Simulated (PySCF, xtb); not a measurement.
C4H10Si, SMILES C=C(C)[SiH2]C. Other conformers were not sampled.

Harmonic wavenumbers (cm⁻¹) from xtb with GFN2-xTB at its own minimum, in rising order: 29, 120, 140, 142, 256, 374, 384, 470, 579, 633, 669, 697, 757, 777, 826, 839, 909, 967, 1013, 1039, 1220, 1370, 1399, 1426, 1484, 1487, 1490, 1494, 1685, 2189, 2224, 3000, 3012, 3018, 3034, 3035, 3043, 3059, 3107.

Q: What does PBE0-D3(BJ)/def2-SVP run with PySCF give at its own minimum? (The exact figures need the calculation; the answer reports its results.)

A: 55, 147, 160, 172, 255, 361, 404, 497, 612, 668, 695, 716, 767, 882, 902, 941, 960, 967, 1004, 1050, 1237, 1260, 1382, 1419, 1430, 1432, 1449, 1461, 1704, 2200, 2221, 3037, 3058, 3117, 3130, 3141, 3164, 3167, 3233. Paired by order, the mean absolute difference is 45 cm⁻¹ and the zero-point energies are 76.3 and 77.9 kcal/mol.
